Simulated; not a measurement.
Reaction (formal exchange of groups at the Si–Si bond): `C[SiH2][SiH](C)F` + `FC(Cl)C(F)(F)F` → `C[Si@H](F)[C@@H](F)Cl` + `C[SiH2]C(F)(F)F`

Gas-phase electronic energies from the program, PBE0-D4/def2-TZVP geometries. CCSD(T)/CBS is the MP2 limit (def2-TZVPP, def2-QZVPP) plus CCSD(T) − MP2 in def2-TZVPP, frozen cores. Functionals use def2-TZVPP. Each species was taken in one conformer, which may not be the lowest.

`C[SiH2][SiH](C)F`:

```xyz
14

C     0.842   -2.135    1.139
Si    1.048   -0.442    0.357
Si   -0.990    0.420   -0.425
C    -0.849    2.147   -1.102
F    -2.037    0.433    0.803
H     0.149   -2.086    1.982
H     0.444   -2.850    0.415
H     1.798   -2.515    1.503
H     1.983   -0.515   -0.804
H     1.638    0.515    1.337
H    -1.574   -0.481   -1.461
H    -1.825    2.519   -1.423
H    -0.446    2.834   -0.354
H    -0.180    2.157   -1.967
```

`FC(Cl)C(F)(F)F`:

Z-matrix (Å, degrees):
```
C
Cl 1 1.755
C 1 1.533 2 110.7
F 1 1.349 2 110.5 3 -120.1
H 1 1.091 2 108.4 3 119.7
F 3 1.330 1 110.2 2 61.3
F 3 1.325 1 112.1 2 -60.2
F 3 1.334 1 108.9 2 179.9
```

`C[Si@H](F)[C@@H](F)Cl`:

Cartesian coordinates in Å:
```
C -0.671 0.471 1.343
Si 0.729 0.255 0.162
F 1.258 1.665 -0.372
C 0.170 -0.725 -1.373
F -0.203 -1.988 -0.983
Cl -1.214 0.084 -2.145
H -1.493 1.016 0.876
H -0.347 1.018 2.232
H -1.043 -0.507 1.660
H 1.884 -0.465 0.751
H 0.930 -0.824 -2.151
```

`C[SiH2]C(F)(F)F`:

Z-matrix (Å, degrees):
```
C
Si 1 1.859
H 1 1.092 2 110.6
H 1 1.092 2 110.6 3 -120.1
H 1 1.092 2 110.6 3 119.9
C 2 1.934 1 108.3 3 60.2
H 2 1.483 1 112.9 3 -56.8
H 2 1.483 1 112.9 3 177.2
F 6 1.345 2 112.8 1 180.0
F 6 1.349 2 111.8 1 -59.7
F 6 1.349 2 111.8 1 59.6
```

CCSD(T)/CBS gives -2.7 kcal/mol.

Another level gave -1.5 kcal/mol. Which?
A. ωB97M-V/def2-TZVPP
B. PBE-D4/def2-TZVPP
C. PBE0-D4/def2-TZVPP
D. MP2/def2-TZVPP

B. PBE-D4 -1.5, PBE0-D4 -0.2, ωB97M-V -3.9, MP2/def2-TZVPP -2.6 kcal/mol.

Largest T1 diagnostic among the species: 0.012.

From PBE to PBE0 (25 % exact exchange), in def2-TZVPP and without D4, ΔE moves by +1.3 kcal/mol.

CCSD(T)/CBS has its own doubt, a few kJ/mol and more with outer-core shells, so smaller differences from it don't rank the levels.

Wall-clock times of runs on species here (8 to 14 atoms): PBE-D4/def2-TZVPP single point (4 runs), 1.6 to 3.2 s each; PBE0-D4/def2-TZVPP single point (4 runs), 1.9 to 3.6 s each; wB97M-V/def2-TZVPP single point (4 runs), 6.5 to 13 s each; PBE0-D4/def2-TZVP relaxation (4 runs), 13 to 33 s each; PBE0-D4/def2-TZVP vibrational analysis (3 runs), 1.8 to 3.1 min each; CCSD(T)/def2-TZVPP single point (4 runs), 3.3 to 5.7 min each. They ran on 4 threads of various AMD EPYC, Arm Neoverse and Intel Xeon processors. The hosts were shared, so the times are rough. The program was a development build.
